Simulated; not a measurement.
Problem. The mean radii <r> (bohr) of the occupied orbitals of an atom or ion are listed with their occupations. Method: Dirac Kohn-Sham, BLYP, spin-unpolarised, spherical densities, point nucleus; computed with a radial shooting solver on a logarithmic mesh with Libxc functionals.

orbital  occ.      <r>
1s1/2       2  0.01386
2s1/2       2  0.05744
2p1/2       2  0.04660
2p3/2       4  0.05669
3s1/2       2   0.1495
3p1/2       2   0.1406
3p3/2       4   0.1588
3d3/2       4   0.1370
3d5/2       6   0.1424
4s1/2       2   0.3256
4p1/2       2   0.3242
4p3/2       4   0.3605
4d3/2       4   0.3579
4d5/2       6   0.3688
4f5/2       6   0.3596
4f7/2       8   0.3651
5s1/2       2   0.6820
5p1/2       2   0.7108
5p3/2       4   0.7897
5d3/2       4   0.8880
5d5/2       6   0.9158
6s1/2       2    1.480
6p1/2       2    1.635
6p3/2       4    1.828
5f5/2       1    1.382

Name the element and its charge. Open shells, if any, fill j = l - 1/2 first.

Solution. Z = 91, protactinium, charge +4: Pa4+ in [Rn] 5f1. The 1s radius gives Z: for a bare nucleus <r> = (2 gamma + 1)/(2Z) with gamma = sqrt(1 - (Z/c)^2), 0.01371 bohr for Z = 91, and screening makes it slightly larger (0.01386 here). The occupations add up to 87, and the charge is Z minus that.

Cost: the run behind this took 0.28 s of wall time on one thread (processor not recorded).
